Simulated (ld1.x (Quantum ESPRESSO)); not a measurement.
## Pb: TM pseudisation with BLYP, scalar-relativistic reference atom.

- Element: Pb
- Generator: ld1.x (Quantum ESPRESSO) 7.5
- Type: norm-conserving Troullier–Martins (Kleinman–Bylander form)
- Functional: BLYP
- Relativity: scalar-relativistic
- Frozen core: [Xe] 4f14 5d10
- Valence charge: 4
- Reference configuration: 6s2 6p1.5 (charge +0.5)
- Partial waves: 6s (bound): rc 1.75 bohr; 6p (bound): rc 2.85 bohr; 6d channel at 0.05 Ry: rc 2.25 bohr
- Local potential: the d channel
- Core correction: a·sin(br)/r model core inside 1.50 bohr

All-electron outer shells of the reference configuration (BLYP, scalar-relativistic, ld1.x):

```
shell  level (eV)  outermost node (bohr)  outermost maximum (bohr)
   5d      -24.59                   0.52                      1.07
   6s      -15.40                   1.01                      1.95
   6p       -6.49                   1.18                      2.60
```

Task: Estimate the cutoffs (Ry, on a coarse ladder) from which the occupation-weighted sum of valence levels, in a spherical-Bessel basis at the reference potential, stays within 10 and 1 mRy of its value at 400 Ry.

Result: 25 Ry and 50 Ry.

Task: What does a ghost test show?

Result: Ghost states, extra bound levels that the all-electron valence spectrum of the same l lacks: s at -399.9 eV, p at -193.5 eV. A true bound ghost makes a file unfit for plane-wave use. The logarithmic derivative shows an extra or strongly shifted pseudo pole above the reference energy (s near 0.77 Ry, d near 0.21 Ry).

Task: Which valence shell sets the plane-wave cutoff?

Result: 6s: its level needs 45 Ry to come within 1 mRy, against 18 Ry for 6p.

Its largest configuration-test error is -119 meV (6s0 6p4). 1 of 7 tests not solved or not reliable. Not counted: 6s1 6p0 (solver errors, printed error -4.9 eV).

Run time: the run behind this took 3.4 s of wall time on one thread (processor not recorded).
